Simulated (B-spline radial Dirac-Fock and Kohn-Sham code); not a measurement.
## Mt: non-radiative channels of the 2p1/2 vacancy

System: neutral meitnerium in the configuration [Rn] 5f14 6d7 7s2 (predicted ground configuration).

The computed values come from a radial finite-basis atomic code: independent-particle radiative and Coulomb Auger rates from relativistic LDA hole-state orbitals, with Dirac-Fock energies. Kinetic energies are configuration averages from the vacuum level; the two-hole energies are estimated from single-hole states.

```
transition  kinetic energy (eV)  width (meV)  share (%)
   L2-L3M3               2150.6          165        2.9
   L2-L3M4               2879.0         1130       20.2
   L2-L3M5               3286.3          230        4.1
   L2-L3N2               6602.7          297        5.3
   L2-L3N4               7611.5          251        4.5
   L2-M1M2              15910.8          209        3.7
   L2-M2M2              16378.6          206        3.7
   L2-M2M3              18626.3          399        7.1
   L2-M2M5              19760.3          193        3.4
   L2-M4M5              22736.0          376        6.7
```

Coster-Kronig rates are the weakest part of this model and often come out 1.5 to 2.5 times too large. The listed channels hold 62 % of the non-radiative rate. Summed by principal shells, of 5.61 eV in all: LMM 33.4 %, LLM 27.2 %, LMN 16.0 %, LLN 12.3 %, LMO 4.1 %, LLO 3.0 %.
